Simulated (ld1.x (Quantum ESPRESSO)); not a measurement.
## Building the ultrasoft potential for Tb (PBE, scalar-relativistic).

```
Element                 : terbium
Generator               : ld1.x (Quantum ESPRESSO) 7.5
Type                    : ultrasoft
Functional              : PBE
Relativity              : scalar-relativistic
Frozen core             : [Kr] 4d10
Valence charge          : 19
Reference configuration : 4f9 5s2 5p6 5d0 6s1 6p0 (charge +1)
Partial waves           : 5s (bound): rcut 2.05, rcutus 2.35 bohr; 6s (bound): rcut 2.05, rcutus 2.35 bohr; 5p (bound): rcut 2.05, rcutus 2.35 bohr; 6p (bound, empty): rcut 2.05, rcutus 2.35 bohr; 5d (bound, empty): rcut 3.25, rcutus 3.80 bohr; 5d channel at 2 Ry: rcut 3.25, rcutus 3.80 bohr; 4f (bound): rcut 1.15, rcutus 1.40 bohr; 4f channel at 3.45 Ry: rcut 1.15, rcutus 1.40 bohr
Local potential         : all-electron potential smoothed inside 3.05 bohr (lloc = -2)
Core correction         : none
Augmentation charge     : PSQ, inside the norm-conserving radii
```

All-electron outer shells of the reference configuration (PBE, scalar-relativistic, ld1.x):

```tsv
shell	level (eV)	outermost node (bohr)	outermost maximum (bohr)
4p	-286.70	0.28	0.53
4d	-153.26	0.26	0.55
5s	-53.90	0.64	1.18
5p	-31.23	0.69	1.35
4f	-9.38	–	0.56
6s	-8.74	1.59	3.28
5d	-6.96	0.78	2.04
6p	-5.40	1.92	4.27
```

Task: Does this generation succeed?

Result: No. ld1.x (Quantum ESPRESSO) 7.5 stopped with "find_q: problem finding q": no Bessel wave vectors were found that match the logarithmic derivative at the chosen radius.

The run behind this lasted 0.18 s of wall time on one thread (processor not recorded).
